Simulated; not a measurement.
Results of a calculation; reference values are marked as such.
All-electron atom: the radon ion Rn58+ in [Ar] 3d10 (the NIST ground configuration).

Code: a radial shooting solver on a logarithmic mesh with Libxc functionals. Model: scalar-relativistic Kohn-Sham, PBEsol, spin-polarised, spherical densities, finite nucleus; Fermi nuclear charge, rms radius 5.6915 fm.

Energy parts (eV):
part                       energy
total                  -564588.32
kinetic                 656136.81
electron-nucleus      -1303363.70
Hartree                  90294.86
exchange-correlation     -7656.30

Orbitals (lengths in bohr, moments of r in powers of bohr; r(max) is where P^2 peaks; r(90%) holds 90 % of the orbital's charge):
1s: occ. 2; eigenvalue (eV) -102022.3; r(max) 0.009130; r(90%) 0.0277; <r^4> 2.784e-07
2s: occ. 2; eigenvalue (eV) -21367.22; r(max) 0.05337; r(90%) 0.0983; <r^4> 0.00003892
2p: occ. 6; eigenvalue (eV) -18656.36; r(max) 0.04482; r(90%) 0.0944; <r^4> 0.00003321
3s: occ. 2; eigenvalue (eV) -7636.568; r(max) 0.1492; r(90%) 0.234; <r^4> 0.001269
3p: occ. 6; eigenvalue (eV) -6861.075; r(max) 0.1497; r(90%) 0.240; <r^4> 0.001401
3d: occ. 10; eigenvalue (eV) -6153.772; r(max) 0.1213; r(90%) 0.224; <r^4> 0.001024

The highest occupied level is 3d at -6153.8 eV. Summed over all electrons, <r^2> = 0.5200 bohr^2, which gives a Langevin (diamagnetic) susceptibility term of -0.412 x 10^-6 cm^3/mol. For comparison, the ionisation energy in NIST's Atomic Spectra Database is 6169 eV (theoretical). In exact Kohn-Sham theory the highest level is minus the ionisation energy, but local and semilocal functionals leave it too shallow, through self-interaction and a potential that decays too fast; potentials with the right tail come closer. The electron density at the nucleus is 4.058e+06 e/bohr^3 (large components only). The density falls to 0.001 e/bohr^3 at r = 0.55 bohr.

Beside tabulated values, note that scalar-relativistic runs lack spin-orbit coupling.

Run time: the run behind this took 0.13 s (wall time) on one thread (processor not recorded).
